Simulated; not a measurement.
Values are calculated unless marked as measured or tabulated.
Am VI, configuration [Rn] 5f4 (the NIST ground configuration). Code: a radial shooting solver on a logarithmic mesh with Libxc functionals. Model: Dirac Kohn-Sham, PBE, spin-unpolarised, spherical densities, point nucleus; open shells are shared between the two j in proportion to 2j + 1.

X-ray form factor f0, the Fourier transform of the density (f0(0) = 90):

sin(theta)/lambda (1/angstrom)  f0 (electrons)
0.05                                    89.218
0.1                                     86.993
0.15                                    83.655
0.2                                     79.631
0.25                                    75.339
0.3                                     71.103
0.4                                     63.475
0.5                                     57.182
0.6                                     51.935
0.8                                     43.470
1                                       36.944
1.25                                    30.673
1.5                                     25.706
2                                       18.670

Time and hardware: the run behind this took 0.22 s on one thread (processor not recorded).
